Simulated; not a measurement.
H$_{2}$F$_{4}$Ga$_{2}$, singlet, at the geometry of the source list.

Here is a job for the program.
Input:
```yaml
crystal:
  periodic: [false, false, false]
  atoms:
    - {symbol: Ga, position_ang: [1.26510000, 0.00000000, 0.00000000]}
    - {symbol: Ga, position_ang: [-1.26510000, 0.00000000, -0.00000000]}
    - {symbol: H, position_ang: [-0.00000000, 1.33270000, -0.00000000]}
    - {symbol: F, position_ang: [2.08290000, -0.00000000, 1.52740000]}
    - {symbol: F, position_ang: [2.08290000, -0.00000000, -1.52740000]}
    - {symbol: H, position_ang: [-0.00000000, -1.33270000, -0.00000000]}
    - {symbol: F, position_ang: [-2.08290000, -0.00000000, 1.52740000]}
    - {symbol: F, position_ang: [-2.08290000, -0.00000000, -1.52740000]}
basis:
  gaussian:
    orbitals: STO-3G
hamiltonian:
  xc: pbe
```

Q: Predict the total energy from the program with PBE/STO-3G.

A: -4198.2003 Eh

Q: What number of basis functions does PBE/STO-3G give?

A: 58
